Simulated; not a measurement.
## Nudged elastic band run: BBrClFH2

input.yaml

```yaml
crystal:
  periodic: [false, false, false]
  atoms:
    - { symbol: B, position_ang: [-0.035184, 0.362731, 0.052158] }
    - { symbol: Cl, position_ang: [-0.085798, 0.728272, 1.782151] }
    - { symbol: H, position_ang: [1.021055, 0.17738, -0.5081] }
    - { symbol: F, position_ang: [-1.173044, 0.338893, -0.61669] }
    - { symbol: Br, position_ang: [0.153901, -3.094283, 0.955398] }
    - { symbol: H, position_ang: [0.16137, -2.026592, 1.918384] }
basis:
  gaussian: { orbitals: def2-SVP }
hamiltonian:
  xc: pbe
neb:
  order_check: false
  images: 7
  f_tol: 0.05
  max_iterations: 60
  final_atoms:
    - { symbol: B, position_ang: [0.00182566, -0.53204879, -0.42738513] }
    - { symbol: Cl, position_ang: [0.0288406, 0.29830533, 2.70975017] }
    - { symbol: H, position_ang: [1.03835188, 0.07898066, -0.54381902] }
    - { symbol: F, position_ang: [-1.15932926, 0.02947104, -0.70307589] }
    - { symbol: Br, position_ang: [0.03167174, -2.40578566, 0.05435286] }
    - { symbol: H, position_ang: [0.10093939, -0.98252158, 2.49347802] }
  initial_path:
    images:
      - { positions_ang: [[-0.035184, 0.362731, 0.052158], [-0.085798, 0.728272, 1.782151], [1.021055, 0.17738, -0.5081], [-1.173044, 0.338893, -0.61669], [0.153901, -3.094283, 0.955398], [0.16137, -2.026592, 1.918384]] }
      - { positions_ang: [[-0.02564525, 0.27440423, 0.04145866], [-0.06233278, 0.53980724, 1.89138261], [1.02380849, 0.13584483, -0.52808956], [-1.16518678, 0.26125022, -0.62446426], [0.13692593, -2.87599958, 0.89450412], [0.13473039, -1.84890594, 1.90850943]] }
      - { positions_ang: [[-0.0161065, 0.18607746, 0.03075932], [-0.03886756, 0.35134248, 2.00061421], [1.02656199, 0.09430966, -0.54807911], [-1.15732957, 0.18360745, -0.63223852], [0.11995087, -2.65771616, 0.83361024], [0.10809077, -1.67121989, 1.89863487]] }
      - { positions_ang: [[-0.00656775, 0.09775069, 0.02005998], [-0.01540234, 0.16287772, 2.10984582], [1.02931548, 0.05277449, -0.56806867], [-1.14947235, 0.10596467, -0.64001278], [0.1029758, -2.43943274, 0.77271635], [0.08145116, -1.49353383, 1.8887603]] }
      - { positions_ang: [[0.002971, 0.00942392, 0.00936064], [0.00806288, -0.02558704, 2.21907743], [1.03206898, 0.01123932, -0.58805823], [-1.14161513, 0.0283219, -0.64778704], [0.08600073, -2.22114931, 0.71182247], [0.05481154, -1.31584777, 1.87888573]] }
      - { positions_ang: [[0.00268466, -0.12594426, -0.09982581], [0.01325731, 0.05538605, 2.34174561], [1.0336397, 0.02817465, -0.57699843], [-1.14604367, 0.02860918, -0.66160926], [0.07241848, -2.2673084, 0.54745507], [0.06634351, -1.23251622, 2.03253381]] }
      - { positions_ang: [[0.00239833, -0.26131244, -0.20901225], [0.01845174, 0.13635915, 2.4644138], [1.03521043, 0.04510999, -0.56593862], [-1.1504722, 0.02889647, -0.67543147], [0.05883623, -2.31346749, 0.38308767], [0.07787547, -1.14918468, 2.18618188]] }
      - { positions_ang: [[0.00211199, -0.39668061, -0.31819869], [0.02364617, 0.21733224, 2.58708198], [1.03678116, 0.06204532, -0.55487882], [-1.15490073, 0.02918376, -0.68925368], [0.04525398, -2.35962657, 0.21872026], [0.08940743, -1.06585313, 2.33982995]] }
      - { positions_ang: [[0.00182566, -0.53204879, -0.42738513], [0.0288406, 0.29830533, 2.70975017], [1.03835188, 0.07898066, -0.54381902], [-1.15932926, 0.02947104, -0.70307589], [0.03167174, -2.40578566, 0.05435286], [0.10093939, -0.98252158, 2.49347802]] }
```

Run as:

```bash
$ dft run input.yaml --threads 2 --pin off --max-ram 3072MiB --backend cpu --events-out ev --progress --plain --runs-dir out
```

Output, in part (warnings, iteration lines, the closing report on the highest movable image, with atoms numbered from 0):

```
NEB end point (image 0): max|allowed force component| = 2.325e-2 eV/Å (the criterion of neb.relax_end_points is 1.000e-2)
NEB end point (image 8): max|allowed force component| = 1.814e-2 eV/Å (the criterion of neb.relax_end_points is 1.000e-2)
NEB iter   1: max|band force component| = 7.061e0 eV/Å  barrier→ = 2.5260 eV  barrier← = 2.3658 eV  Δτ_max = 0.2000 Å  (223 SCF iters)
NEB iter   2: max|band force component| = 2.199e0 eV/Å  barrier→ = 0.9296 eV  barrier← = 0.7694 eV  Δτ_max = 0.2000 Å  (199 SCF iters)
NEB iter   3: max|band force component| = 1.245e0 eV/Å  barrier→ = 0.6771 eV  barrier← = 0.5170 eV  Δτ_max = 0.2000 Å  (197 SCF iters)
NEB iter   4: max|band force component| = 1.218e0 eV/Å  barrier→ = 0.6216 eV  barrier← = 0.4615 eV  Δτ_max = 0.1986 Å  (191 SCF iters)
NEB iter   5: max|band force component| = 1.397e0 eV/Å  barrier→ = 0.7300 eV  barrier← = 0.5698 eV  Δτ_max = 0.1005 Å  (198 SCF iters)
NEB iter   6: max|band force component| = 8.323e-1 eV/Å  barrier→ = 0.6408 eV  barrier← = 0.4806 eV  Δτ_max = 0.1001 Å  (177 SCF iters)
NEB iter   7: max|band force component| = 5.252e-1 eV/Å  barrier→ = 0.5926 eV  barrier← = 0.4325 eV  Δτ_max = 0.1023 Å  (173 SCF iters)
NEB iter   8: max|band force component| = 1.259e0 eV/Å  barrier→ = 0.5806 eV  barrier← = 0.4204 eV  Δτ_max = 0.0501 Å  (173 SCF iters)
NEB iter   9: max|band force component| = 5.965e-1 eV/Å  barrier→ = 0.5488 eV  barrier← = 0.3886 eV  Δτ_max = 0.1016 Å  (171 SCF iters)
NEB iter  10: max|band force component| = 1.484e0 eV/Å  barrier→ = 0.5347 eV  barrier← = 0.3745 eV  Δτ_max = 0.0497 Å  (178 SCF iters)
NEB iter  11: max|band force component| = 7.956e-1 eV/Å  barrier→ = 0.5306 eV  barrier← = 0.3704 eV  Δτ_max = 0.0993 Å  (169 SCF iters)
NEB iter  12: max|band force component| = 3.496e-1 eV/Å  barrier→ = 0.5524 eV  barrier← = 0.3923 eV  CI = image 4  Δτ_max = 0.0667 Å  (177 SCF iters)
NEB iter  13: max|band force component| = 1.197e-1 eV/Å  barrier→ = 0.5690 eV  barrier← = 0.4088 eV  CI = image 4  Δτ_max = 0.0252 Å  (172 SCF iters)
NEB iter  14: max|band force component| = 7.569e-2 eV/Å  barrier→ = 0.5707 eV  barrier← = 0.4105 eV  CI = image 4  Δτ_max = 0.2000 Å  (166 SCF iters)
NEB iter  15: max|band force component| = 2.672e0 eV/Å  barrier→ = 0.8321 eV  barrier← = 0.6719 eV  CI = image 2  Δτ_max = 0.1008 Å  (175 SCF iters)
NEB iter  16: max|band force component| = 3.083e0 eV/Å  barrier→ = 0.6154 eV  barrier← = 0.4552 eV  CI = image 2  Δτ_max = 0.1015 Å  (195 SCF iters)
NEB iter  17: max|band force component| = 2.149e0 eV/Å  barrier→ = 0.5393 eV  barrier← = 0.3791 eV  CI = image 5  Δτ_max = 0.1954 Å  (191 SCF iters)
NEB iter  18: max|band force component| = 1.393e0 eV/Å  barrier→ = 0.5568 eV  barrier← = 0.3966 eV  CI = image 5  Δτ_max = 0.1988 Å  (182 SCF iters)
NEB iter  19: max|band force component| = 3.332e0 eV/Å  barrier→ = 0.7065 eV  barrier← = 0.5463 eV  CI = image 7  Δτ_max = 0.1006 Å  (180 SCF iters)
NEB iter  20: max|band force component| = 2.774e0 eV/Å  barrier→ = 0.5298 eV  barrier← = 0.3696 eV  CI = image 7  Δτ_max = 0.2000 Å  (195 SCF iters)
NEB iter  21: max|band force component| = 4.812e0 eV/Å  barrier→ = 0.6696 eV  barrier← = 0.5095 eV  CI = image 5  Δτ_max = 0.1003 Å  (197 SCF iters)
NEB iter  22: max|band force component| = 4.626e0 eV/Å  barrier→ = 0.5680 eV  barrier← = 0.4079 eV  CI = image 4  Δτ_max = 0.1452 Å  (188 SCF iters)
NEB iter  23: max|band force component| = 3.808e-1 eV/Å  barrier→ = 0.5348 eV  barrier← = 0.3746 eV  CI = image 4  Δτ_max = 0.1014 Å  (189 SCF iters)
NEB iter  24: max|band force component| = 2.650e-1 eV/Å  barrier→ = 0.5718 eV  barrier← = 0.4116 eV  CI = image 4  Δτ_max = 0.0364 Å  (183 SCF iters)
NEB iter  25: max|band force component| = 1.621e-1 eV/Å  barrier→ = 0.5703 eV  barrier← = 0.4102 eV  CI = image 4  Δτ_max = 0.1969 Å  (171 SCF iters)
NEB iter  26: max|band force component| = 2.809e0 eV/Å  barrier→ = 0.5704 eV  barrier← = 0.4103 eV  CI = image 4  Δτ_max = 0.1019 Å  (181 SCF iters)
NEB iter  27: max|band force component| = 7.704e-1 eV/Å  barrier→ = 0.5705 eV  barrier← = 0.4103 eV  CI = image 4  Δτ_max = 0.0833 Å  (183 SCF iters)
NEB iter  28: max|band force component| = 2.231e-1 eV/Å  barrier→ = 0.5705 eV  barrier← = 0.4104 eV  CI = image 4  Δτ_max = 0.1966 Å  (172 SCF iters)
NEB iter  29: max|band force component| = 2.596e0 eV/Å  barrier→ = 0.5705 eV  barrier← = 0.4104 eV  CI = image 4  Δτ_max = 0.1001 Å  (172 SCF iters)
NEB iter  30: max|band force component| = 1.166e0 eV/Å  barrier→ = 0.5706 eV  barrier← = 0.4104 eV  CI = image 4  Δτ_max = 0.1397 Å  (167 SCF iters)
NEB iter  31: max|band force component| = 3.792e-1 eV/Å  barrier→ = 0.5706 eV  barrier← = 0.4104 eV  CI = image 4  Δτ_max = 0.2000 Å  (155 SCF iters)
NEB iter  32: max|band force component| = 1.354e0 eV/Å  barrier→ = 0.5706 eV  barrier← = 0.4104 eV  CI = image 4  Δτ_max = 0.0962 Å  (156 SCF iters)
NEB iter  33: max|band force component| = 2.442e-1 eV/Å  barrier→ = 0.5706 eV  barrier← = 0.4104 eV  CI = image 4  Δτ_max = 0.0294 Å  (158 SCF iters)
NEB iter  34: max|band force component| = 1.252e-1 eV/Å  barrier→ = 0.5706 eV  barrier← = 0.4104 eV  CI = image 4  Δτ_max = 0.0995 Å  (144 SCF iters)
NEB iter  35: max|band force component| = 4.886e-1 eV/Å  barrier→ = 0.5706 eV  barrier← = 0.4104 eV  CI = image 4  Δτ_max = 0.0501 Å  (147 SCF iters)
NEB iter  36: max|band force component| = 1.165e-1 eV/Å  barrier→ = 0.5706 eV  barrier← = 0.4104 eV  CI = image 4  Δτ_max = 0.0464 Å  (143 SCF iters)
NEB iter  37: max|band force component| = 2.317e-1 eV/Å  barrier→ = 0.5706 eV  barrier← = 0.4104 eV  CI = image 4  Δτ_max = 0.0231 Å  (138 SCF iters)
NEB iter  38: max|band force component| = 7.729e-2 eV/Å  barrier→ = 0.5706 eV  barrier← = 0.4104 eV  CI = image 4  Δτ_max = 0.0205 Å  (133 SCF iters)
NEB iter  39: max|band force component| = 2.076e-1 eV/Å  barrier→ = 0.5706 eV  barrier← = 0.4104 eV  CI = image 4  Δτ_max = 0.0095 Å  (131 SCF iters)
NEB iter  40: max|band force component| = 1.632e-1 eV/Å  barrier→ = 0.5706 eV  barrier← = 0.4104 eV  CI = image 4  Δτ_max = 0.0103 Å  (131 SCF iters)
NEB iter  41: max|band force component| = 1.529e-1 eV/Å  barrier→ = 0.5706 eV  barrier← = 0.4104 eV  CI = image 4  Δτ_max = 0.0051 Å  (130 SCF iters)
NEB iter  42: max|band force component| = 4.776e-2 eV/Å  barrier→ = 0.5706 eV  barrier← = 0.4104 eV  CI = image 4  Δτ_max = 0.0000 Å  (306 SCF iters)
Total energy: -85962.17102505 eV, -3159.0515179185 hartree
Atom 0 at     0.007622    -0.241378     0.069236 Å, force    -0.000108     0.000036    -0.000116 eV/Å
Atom 1 at    -0.000735     0.262902     2.041473 Å, force    -0.000008     0.000026     0.000030 eV/Å
Atom 2 at     1.064910     0.076195    -0.423072 Å, force     0.000110    -0.000029     0.000055 eV/Å
Atom 3 at    -1.163267     0.069615    -0.480384 Å, force    -0.000016    -0.000031     0.000061 eV/Å
Atom 4 at     0.089726    -2.395913     0.532467 Å, force    -0.000004     0.000014     0.000021 eV/Å
Atom 5 at     0.044044    -1.285020     1.843581 Å, force     0.000028    -0.000016    -0.000051 eV/Å
Dipole moment:     0.105667    -0.063165     0.170774 e Å
```

It converged. A vibrational analysis at the climbing image gives one clearly imaginary mode, 455i cm⁻¹: a first-order saddle point. The orbitals stay closed-shell, which can raise the energy where a bond breaks towards radicals; this wasn't checked here.

Final band (atoms are numbered from 1 in the order of the input):

```json
{"image": "0", "path coordinate (Å)": "0.00", "energy (kcal/mol)": "0.0", "B1–Cl2 (Å)": "1.77", "Br5–H6 (Å)": "1.44", "B1–Br5 (Å)": "3.58"}
{"image": "1", "path coordinate (Å)": "0.38", "energy (kcal/mol)": "0.4", "B1–Cl2 (Å)": "1.78", "Br5–H6 (Å)": "1.44", "B1–Br5 (Å)": "3.25"}
{"image": "2", "path coordinate (Å)": "0.76", "energy (kcal/mol)": "2.6", "B1–Cl2 (Å)": "1.80", "Br5–H6 (Å)": "1.45", "B1–Br5 (Å)": "2.89"}
{"image": "3", "path coordinate (Å)": "1.14", "energy (kcal/mol)": "8.4", "B1–Cl2 (Å)": "1.87", "Br5–H6 (Å)": "1.51", "B1–Br5 (Å)": "2.50"}
{"image": "4", "path coordinate (Å)": "1.52", "energy (kcal/mol)": "13.2", "B1–Cl2 (Å)": "2.04", "Br5–H6 (Å)": "1.72", "B1–Br5 (Å)": "2.21"}
{"image": "5", "path coordinate (Å)": "1.85", "energy (kcal/mol)": "10.1", "B1–Cl2 (Å)": "2.30", "Br5–H6 (Å)": "2.02", "B1–Br5 (Å)": "2.06"}
{"image": "6", "path coordinate (Å)": "2.19", "energy (kcal/mol)": "6.1", "B1–Cl2 (Å)": "2.64", "Br5–H6 (Å)": "2.31", "B1–Br5 (Å)": "1.98"}
{"image": "7", "path coordinate (Å)": "2.52", "energy (kcal/mol)": "4.1", "B1–Cl2 (Å)": "2.97", "Br5–H6 (Å)": "2.59", "B1–Br5 (Å)": "1.95"}
{"image": "8", "path coordinate (Å)": "2.85", "energy (kcal/mol)": "3.7", "B1–Cl2 (Å)": "3.25", "Br5–H6 (Å)": "2.82", "B1–Br5 (Å)": "1.93"}
```

The run took 4.6 min on 2 threads of Arm Neoverse V2, on a shared host, peak memory 0.14 GiB.
